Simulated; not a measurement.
Species: Tc. Configuration: [Kr] 4d5 5s2. Method: Dirac Kohn-Sham, BLYP, spin-unpolarised, spherical densities, finite nucleus; open shells fill j = l - 1/2 first; Fermi nuclear charge, rms radius 4.4112 fm; computed with a radial shooting solver on a logarithmic mesh with Libxc functionals.

Radial electron density D(r) = 4 pi r^2 rho(r):

| r (bohr) | D(r) (e/bohr) |
|---|---|
| 0.005762 | 16.78 |
| 0.007686 | 24.58 |
| 0.01025 | 34.10 |
| 0.01378 | 44.34 |
| 0.01838 | 52.18 |
| 0.02452 | 54.98 |
| 0.03296 | 51.79 |
| 0.04396 | 47.09 |
| 0.05864 | 48.83 |
| 0.07884 | 59.79 |
| 0.1051 | 67.66 |
| 0.1402 | 59.42 |
| 0.1886 | 44.57 |
| 0.2515 | 45.76 |
| 0.3354 | 52.19 |
| 0.451 | 38.47 |
| 0.6015 | 18.22 |
| 0.8022 | 12.41 |
| 1.07 | 12.36 |
| 1.439 | 7.978 |
| 1.919 | 3.740 |
| 2.559 | 1.843 |
| 3.44 | 0.9096 |
| 4.589 | 0.3352 |
| 6.12 | 0.07284 |
| 8.229 | 0.007230 |
| 10.97 | 0.0003072 |

D(r) has 4 maxima, at r = 0.0241, 0.106, 0.330, 0.957 bohr, and minima at 0.0484, 0.213, 0.796 bohr, inside which lie 2.05, 11.11, 29.24 electrons.

The run behind this took 0.13 s of wall time on one thread (processor not recorded).
